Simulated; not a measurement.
Ligand exchange: C2H5FMg + C3H5F3O → C2H6MgO + C3H4F4

Gas-phase species: C2H5FMg `C[CH2][Mg][F]`, singlet; C3H5F3O `OC(F)(CF)CF`, singlet; C2H6MgO `C[CH2][Mg][OH]`, singlet; C3H4F4 (1,2,2,3-tetrafluoropropane) `FCC(F)(F)CF`, singlet. The partners trade F for OH: Mg–F and C–OH bonds give way to Mg–OH and C–F.

Shapes, held fixed at every level: PBE0-D4/def2-TZVP. Flexible molecules stand in one conformer, not always the lowest. Programs: an electronic-structure code. The zero-point and thermal change to 298 K, harmonic and unscaled (PBE0-D4/def2-TZVP), is -4.0 kJ/mol.

(1) Estimate ΔH(298 K) of this reaction.

Results:

(1) The highest level, CCSD(T)/def2-TZVPP, gives ΔH(298 K) = +66.8 kJ/mol; the levels span +65.2 to +68.9. The column of differences is taken from that level and isn't an error. No measured value is set beside it here. Outer-core shells of Mg are correlated, in sets that cover them unevenly. Sets without diffuse functions underbind ionic bonds of s-block metals.

```json
{"level": "SPW92/def2-TZVPP", "kind": "LDA", "ΔH(298 K) (kJ/mol)": "+68.6", "less CCSD(T)/def2-TZVPP": "+1.8"}
{"level": "r2SCAN-D4/def2-TZVPP", "kind": "meta-GGA", "ΔH(298 K) (kJ/mol)": "+65.2", "less CCSD(T)/def2-TZVPP": "-1.6"}
{"level": "B3LYP-D4/def2-TZVPP", "kind": "global hybrid", "ΔH(298 K) (kJ/mol)": "+67.3", "less CCSD(T)/def2-TZVPP": "+0.5"}
{"level": "PBE0-D4/def2-TZVPP", "kind": "global hybrid", "ΔH(298 K) (kJ/mol)": "+68.8", "less CCSD(T)/def2-TZVPP": "+2.0"}
{"level": "B2PLYP/def2-TZVPP", "kind": "double hybrid", "ΔH(298 K) (kJ/mol)": "+66.5", "less CCSD(T)/def2-TZVPP": "-0.3"}
{"level": "MP2/def2-TZVPP", "kind": "perturbation theory", "ΔH(298 K) (kJ/mol)": "+68.9", "less CCSD(T)/def2-TZVPP": "+2.1"}
{"level": "CCSD/def2-TZVPP", "kind": "coupled cluster or CI", "ΔH(298 K) (kJ/mol)": "+65.5", "less CCSD(T)/def2-TZVPP": "-1.3"}
{"level": "CCSD(T)/def2-TZVPP", "kind": "coupled cluster or CI", "ΔH(298 K) (kJ/mol)": "+66.8", "less CCSD(T)/def2-TZVPP": "0.0"}
```

Timing: 28 timed runs behind this (inputs of 9 to 12 atoms) took 0.85 s to 9.2 min of wall time each (median 4.7 s), on 2 to 4 threads of Arm Neoverse V1 or Arm Neoverse V2 (where recorded). Among them: PBE0-D4/def2-TZVPP single point (4 runs), 1.7 to 3.7 s each; B3LYP-D4/def2-TZVPP single point (4 runs), 2.8 to 6 s each; r2SCAN-D4/def2-TZVPP single point (4 runs), 3 to 5.5 s each; PBE0-D4/def2-TZVP vibrational analysis (4 runs), 76 s to 3.3 min each; CCSD(T)/def2-TZVPP single point (4 runs), 74 s to 9.2 min each. This isn't a like-for-like benchmark. Some hosts were shared, and the program was a development build.
